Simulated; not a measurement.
Program: an electronic-structure code. Geometries: PBE0-D4/def2-TZVP. ΔE: electronic, gas phase. CCSD(T)/CBS adds triple-zeta CCSD(T) − MP2 to the extrapolated MP2 energy (def2 sets, frozen cores). This one scheme is used for every species. DFT in def2-TZVPP. Each species was taken in one conformer, which may not be the lowest.

Reaction (formal hydrolysis of the Si–Cl bond): `C[Si]([SiH3])(Cl)Cl` + H₂O → `C[Si](O)([SiH3])Cl` + HCl

```tsv
level	ΔE (kJ/mol)
revPBE-D4	10.6
MP2/def2-QZVPP	8.2
```

Question: What does CCSD(T)/CBS give? (Estimate.)

Answer: the program gave: +5.2 kJ/mol. The listed levels differ from it by 5.4, 3.0 kJ/mol.

Question: What do rigid-rotor, harmonic-oscillator terms from PBE0-D4/def2-TZVP frequencies (298.15 K, 1 bar) make of the CCSD(T)/CBS value? (An estimate is asked.)

Answer: Computed: ΔZPE = -6.3 kJ/mol, ΔH = -1.6 kJ/mol, ΔS = -3 J/(mol·K), ΔG = -0.5 kJ/mol.

Largest T1 diagnostic among the species: 0.011.

At CCSD(T), def2-SVP lies −4.7 kJ/mol from the extrapolated value and def2-TZVPP −6.2 kJ/mol. The D4 term adds +4.3 kJ/mol with B3LYP and +2.3 kJ/mol with PBE0; it sums over pairs of atoms, weighted by their polarisabilities, and B3LYP, whose exchange is more repulsive, gets the larger term. Leaving LDA and LC-ωPBE aside and taking each functional with its dispersion term where it has one, the values, not all of them listed here, spread over 14.7 kJ/mol, from CAM-B3LYP-D4 to revPBE-D4. LDA lies −5.4 kJ/mol from PBE without D4.

B3LYP here is the variant with VWN-RPA as its local correlation; programs differ in this.

CCSD(T)/CBS has its own doubt, a few kJ/mol and more with outer-core shells, so smaller differences from it don't rank the levels.

Wall-clock times of runs on species here (2 to 12 atoms): CCSD(T)/def2-QZVPP single point (2 runs), 0.95 to 1.4 s each on 2 threads; PBE0-D4/def2-TZVPP single point (4 runs), 0.2 to 4.7 s each on 2 to 4 threads; PBE0-D4/def2-TZVP relaxation (4 runs), 0.65 to 51 s each on 2 to 4 threads; CCSD(T)/def2-TZVPP single point (4 runs), 0.25 s to 4.4 min each on 2 to 4 threads. The processor was Arm Neoverse V1 (where recorded). Some hosts were shared with other jobs. The program was a development build.
